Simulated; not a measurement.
Gas-phase electronic energies from the program, PBE0-D4/def2-TZVP geometries. CBS: MP2 limit from def2 TZ/QZ plus the TZ coupled-cluster correction, frozen cores. One conformer a species, not always the lowest.

Consider the substitution at a C–C bond: `CCCO[SiH3]` + `C=CC(=O)O` → `C=CC(=O)OCC` + `CO[SiH3]`.

`CCCO[SiH3]`:

Cartesian coordinates in Å:
```
C -0.845 -1.887 -1.257
C -0.150 -1.307 -0.038
C -0.038 0.198 -0.114
O 0.616 0.687 1.040
Si 0.897 2.286 1.282
H -1.860 -1.493 -1.363
H -0.920 -2.974 -1.188
H -0.302 -1.651 -2.176
H 0.856 -1.725 0.065
H -0.694 -1.569 0.875
H -1.040 0.644 -0.197
H 0.522 0.486 -1.015
H 1.595 2.401 2.582
H 1.742 2.850 0.191
H -0.380 3.054 1.313
```

`C=CC(=O)O`:

```xyz
9

C     0.269    0.380   -1.382
C    -0.467    0.550   -0.292
C    -0.266   -0.195    0.964
O    -0.938   -0.036    1.950
O     0.746   -1.079    0.914
H     0.078    0.955   -2.281
H     1.081   -0.337   -1.406
H    -1.282    1.263   -0.251
H     0.779   -1.500    1.784
```

`C=CC(=O)OCC`:

```xyz
15

C    -1.069   -2.866    0.455
C    -1.050   -1.737   -0.237
C     0.031   -0.748   -0.034
O     0.948   -0.866    0.738
O    -0.143    0.310   -0.837
C     0.832    1.355   -0.733
C     0.504    2.306    0.392
H    -0.289   -3.074    1.179
H    -1.853   -3.602    0.319
H    -1.810   -1.491   -0.970
H     1.816    0.905   -0.592
H     0.801    1.857   -1.701
H     0.552    1.796    1.354
H     1.224    3.127    0.403
H    -0.495    2.729    0.263
```

`CO[SiH3]`:

Cartesian coordinates in Å:
```
C -0.764 0.261 1.096
O -0.023 -0.700 0.382
Si 0.747 -0.348 -1.026
H -0.136 1.104 1.407
H -1.170 -0.216 1.990
H -1.599 0.649 0.501
H 1.412 -1.596 -1.464
H 1.753 0.733 -0.825
H -0.221 0.114 -2.060
```

| level | ΔE (kJ/mol) |
| --- | --- |
| SCS-MP2/def2-TZVPP | 41.2 |
| MP2/CBS(def2) | 46.3 |

**Question.** What does CCSD(T)/CBS give? (Best estimate.)

**Answer.** The program gave: +42.8 kJ/mol. The listed levels differ from it by -1.6, 3.5 kJ/mol.

Largest T1 diagnostic among the species: 0.015.

CCSD(T)/CBS has its own doubt, a few kJ/mol and more with outer-core shells, so smaller differences from it don't rank the levels.

Wall times of runs on species here (9 to 15 atoms): PBE0-D4/def2-TZVPP single point (4 runs), 0.65 to 3 s each on 2 to 4 threads, plus one NVIDIA H100 GPU for one of the runs; PBE0-D4/def2-TZVP relaxation (4 runs), 5.5 to 24 s each on 2 to 4 threads, plus one NVIDIA H100 GPU for one of the runs; CCSD(T)/def2-TZVPP single point (4 runs), 8.5 s to 12 min each on 2 to 4 threads, plus one NVIDIA H100 GPU for one of the runs; PBE0-D4/def2-TZVP vibrational analysis (2 runs), 27 to 80 s each on 2 to 4 threads. They ran on various AMD EPYC and Arm Neoverse processors (where recorded). Some hosts and some GPUs were shared with other jobs. The program was a development build.
